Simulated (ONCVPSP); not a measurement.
**Before and after: ONCV potential for fermium**

ONCVPSP 4.0.1 input, shortened (lines: element, Z, core and valence counts, functional; n l f; lmax; l rc ep ncon nbas qcut; lloc lpopt rc5 dvloc0; l nproj debl; icmod fcfact rcfact), LDA (Perdew-Zunger), scalar-relativistic:

```
  Fm 100.00   14    3        3      upf
    1    0    2.00
    2    0    2.00
    2    1    6.00
    3    0    2.00
    3    1    6.00
    3    2   10.00
    4    0    2.00
    4    1    6.00
    4    2   10.00
    4    3   14.00
    5    0    2.00
    5    1    6.00
    5    2   10.00
    6    0    2.00
    5    3   12.00
    6    1    6.00
    7    0    0.50
    3
    0    2.75    0.00    4    8    1.80
    1    1.95    0.00    5    9    5.40
    2    2.85    0.21    4    8    2.80
    3    1.25    0.00    4    9   11.70
    4    2    1.20    6.00
    0    2    4.00
    1    2    0.40
    2    2    3.40
    3    1    2.60
    0    0.00    0.00
```

In the p channel the program set the typed energies aside and used -1.320, 0.250 Ha. In the d channel the program set the typed energies aside and used 0.050, 3.450 Ha.

All-electron outer shells of the reference configuration (LDA (Perdew-Zunger), scalar-relativistic, ld1.x):

```
shell  level (eV)  outermost node (bohr)  outermost maximum (bohr)
   6p      -35.91                   0.76                      1.39
   5f      -15.89                   0.37                      0.82
   7s      -12.91                   1.49                      2.91
```

Change: f: rc 0.92; local potential polynomial inside 0.92 bohr (lpopt 2, dvloc0 6 Ha).

Cutoffs: the cutoffs (Ha) at which the residual kinetic energy of the hardest occupied pseudo-wave falls to 1 and 0.1 mHa per electron; they do not see the model core or the augmentation charge, which bear on the density cutoff. Errors are all-electron minus pseudo energies relative to the spin-unpolarised reference configuration.

Task: Predict the effect on cutoff, ghosts and configuration errors.

Result: The potential gets harder (62 Ha and 78 Ha → 259 Ha and 407 Ha); a bound ghost appears in s, which as a rule spoils a file; the lowest positive-energy flag moves from s at 17.8 eV to d at 65.0 eV; of the 4 tests that both files solve, the error grows in 0 and shrinks in 1 by more than 15 % and 0.3 meV (median size 8.0 → 7.0 meV); the range in which the s phases agree widens (upper end 0.4 → 1.6); the range in which the p phases agree narrows (upper end at the end of the scan → 2.5). A smaller radius makes the pseudo-wave follow the all-electron one further in, where it bends more sharply, so more plane waves are needed.

| quantity | base | changed |
| --- | --- | --- |
| cutoff, loose | 62 Ha | 259 Ha |
| cutoff, tight | 78 Ha | 407 Ha |
| loose cutoff by channel | s 5.8 Ha, p 15 Ha, f 62 Ha | s 5.8 Ha, p 15 Ha, f 259 Ha |
| bound ghosts | none | s |
| GHOST(+) flags under 300 eV | s at 17.8 eV, s at 140.2 eV | d at 65.0 eV, s at 72.5 eV, p at 132.5 eV |
| error for 5f12 6p6 7s2, meV [ΔE -12.71 eV] | +9.5 | +7.5 |
| error for 5f12 6p6 7s1, meV [ΔE -5.69 eV] | +3.8 | +3.6 |
| error for 5f12 6p6 7s0, meV [ΔE 7.20 eV] | -6.5 | -6.5 |
| error for 5f13 6p6 7s0, meV [ΔE -6.04 eV] | -117 | -116 |
| s: phases at 2.79 bohr within 0.05 rad from the reference energy up to (Ha; the scan ends near 5) | 0.4 | 1.6 |
| p: phases at 1.98 bohr within 0.05 rad from the reference energy up to (Ha; the scan ends near 5) | to the end of the scan | 2.5 |
| d: phases at 2.89 bohr within 0.05 rad from the reference energy up to (Ha; the scan ends near 5) | 4.8 | 2.4 |

 A true bound ghost makes a file unfit for plane-wave use even where its test errors are small: the radial tests pick states by their node count and pass the ghost by.

Of two timed runs behind this, the shorter took 8.3 s of wall time and the longer 8.7 s, on one thread (processor not recorded).
